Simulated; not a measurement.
Reactions of `CC[N](C)[Zr]([OH])([Cl])[Cl]`.

Computed with an electronic-structure code on PBE0-D4/def2-TZVP structures; ΔE is electronic, products minus reactants. CCSD(T)/CBS is the MP2 limit (def2-TZVPP, def2-QZVPP) plus CCSD(T) − MP2 in def2-TZVPP, frozen cores. This one scheme is used for every species. Functionals use def2-TZVPP. Elements past krypton have def2 core potentials. For Ge, Hf, I, In, Zr outer-core shells are correlated without core-valence functions, which leaves a few kJ/mol of doubt a bond. Scalar relativity is left out up to krypton. One conformer a species, not always the lowest. Close contacts that the SMILES don't draw, and that count in the energies: H···Zr 2.73 Å in `CC[N](C)[Zr]([OH])([Cl])[Cl]`; H···Zr 2.66 Å in `CC[N](C)[Zr]([Cl])([Cl])[N](C)CC`.

```tsv
reaction	CCSD(T)/CBS(def2) (kJ/mol)
`CC[N](C)[Zr]([OH])([Cl])[Cl]` + `[OH][AlH2]` → `[OH][Zr]([OH])([Cl])[Cl]` + `CC[N](C)[AlH2]`	3
`CC[N](C)[Zr]([OH])([Cl])[Cl]` + `CC[N](C)[InH][Cl]` → `CC[N](C)[Zr]([Cl])([Cl])[N](C)CC` + `[OH][InH][Cl]`	37
`CC[N](C)[Zr]([OH])([Cl])[Cl]` + `[NH2][Ge]([Cl])([Cl])[Cl]` → `[NH2][Zr]([OH])([Cl])[Cl]` + `CC[N](C)[Ge]([Cl])([Cl])[Cl]`	9
`CC[N](C)[Zr]([OH])([Cl])[Cl]` + `C[O][Hf]([OH])([Cl])[Cl]` → `[OH][Zr]([Cl])([Cl])[Cl]` + `CC[N](C)[Hf]([OH])([Cl])[O]C`	22
`CC[N](C)[Zr]([OH])([Cl])[Cl]` + `[Cl][Ge]([Cl])([Cl])[I]` → `[OH][Zr]([Cl])([Cl])[I]` + `CC[N](C)[Ge]([Cl])([Cl])[Cl]`	?
```

(1) Fill in the missing values. (An estimate is asked.)

Largest T1 diagnostic: 0.016, for `[OH][Zr]([OH])([Cl])[Cl]`.

Answers

(1) The calculation gave: `CC[N](C)[Zr]([OH])([Cl])[Cl]` + `[Cl][Ge]([Cl])([Cl])[I]` → `[OH][Zr]([Cl])([Cl])[I]` + `CC[N](C)[Ge]([Cl])([Cl])[Cl]`: -20.4 kJ/mol.

Wall times of runs on species here (5 to 27 atoms): PBE0-D4/def2-TZVPP single point (15 runs), 0.7 to 12 s each on 2 to 11 threads, plus one NVIDIA H100 GPU for 6 of the runs; PBE0-D4/def2-TZVP vibrational analysis (10 runs), 22 s to 3.5 min each on 2 to 4 threads, plus one NVIDIA H100 GPU for 2 of the runs. They ran on various AMD EPYC and Arm Neoverse processors (where recorded). Some hosts and some GPUs were shared, and the program was a development build.
